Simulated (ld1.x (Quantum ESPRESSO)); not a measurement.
PBE TM dataset for Cu, scalar-relativistic all-electron reference.

ld1.x (Quantum ESPRESSO) 7.5 input, shortened:

```
&input
   title='Cu', zed=29., rel=1, dft='PBE', iswitch=3,
   config='[Ar] 3d10 4s1 4p0'
 /
 &inputp
   pseudotype=2, tm=.true., lloc=2,
   nlcc=.true., new_core_ps=.true., rcore=0.75
 /
3
3S  1  0   2.00   0.00  0.80  0.80  0.0
3P  2  1   6.00   0.00  1.05  1.05  0.0
3D  3  2  10.00   0.00  1.10  1.10  0.0
 &test
   configts(1)='3s2 3p6 3d10 4s1 4p0'
 /
```

Occupied shells without a wave of their own: 4s. They enter only through the test configuration that unscreens the potential, and ld1.x also counts them in the model core charge.

Results:

```json
{"Cutoffs needed": "230 Ry and over 300 Ry (the cutoffs (Ry, on a coarse ladder) from which the occupation-weighted sum of valence levels, in a spherical-Bessel basis at the reference potential, stays within 10 and 1 mRy of its value at 400 Ry)", "Ghost test": "no extra level below or beside the all-electron valence levels (s, p, d, f tested) (spherical-Bessel basis up to 400 Ry, 20 bohr box)", "Largest excitation error": "-759 meV (all-electron minus pseudo) for 3s2 3p6 3d7 4s0 4p0, out of 7 test configurations"}
```

ld1.x takes every shell without a wave as core, so the model core holds the 4s electrons as well and exchange and correlation see them twice. This cancels in the reference configuration, but the file is broken for other ones, and its errors say nothing about a proper core correction.

Generation and tests took about 1.3 s on one core of a shared server CPU.
